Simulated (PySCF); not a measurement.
cyclopentanone (C5H8O), singlet, at a GFN2-xTB geometry.

The PySCF input:
```python
from pyscf import gto, scf, dft

mol = gto.M(
    atom='''
O     0.87537310    1.89876563   -0.35725549
C     0.37959572    0.82337841   -0.15491983
C     1.12822729   -0.48061669    0.02883662
C     0.06033799   -1.56791212   -0.04754620
C    -1.19163010   -0.88596563    0.50924683
C    -1.10303578    0.53525941   -0.03911772
H     1.92578836   -0.58504964   -0.70535867
H     1.59131385   -0.45285207    1.01834905
H     0.33028268   -2.46089812    0.51376258
H    -0.10497291   -1.85408406   -1.08762352
H    -1.14947978   -0.86694046    1.59958820
H    -2.10743946   -1.39392016    0.21152703
H    -1.52542668    0.59576747   -1.04523879
H    -1.60402156    1.28299175    0.57403985
''',
    basis='6-31g*',
    verbose=4,
)

mf = dft.RKS(mol)
mf.xc = 'camb3lyp'
mf.kernel()
```

What nuclear repulsion energy does CAMB3LYP/6-31G* (PySCF) give?

236.8526 Eh

What is the computed Mulliken (on the basis functions themselves) charges in atom order (CAMB3LYP/6-31G*)?

O1 -0.39, C2 0.39, C3 -0.36, C4 -0.28, C5 -0.28, C6 -0.36, H7 0.17, H8 0.17, H9 0.15, H10 0.15, H11 0.15, H12 0.15, H13 0.17, H14 0.17

Predict the HOMO energy from CAMB3LYP/6-31G*.

-8.07 eV

What is the computed HOMO-LUMO gap (CAMB3LYP/6-31G*)?

9.27 eV

Estimate the number of basis functions that CAMB3LYP/6-31G* returns for this input.

100
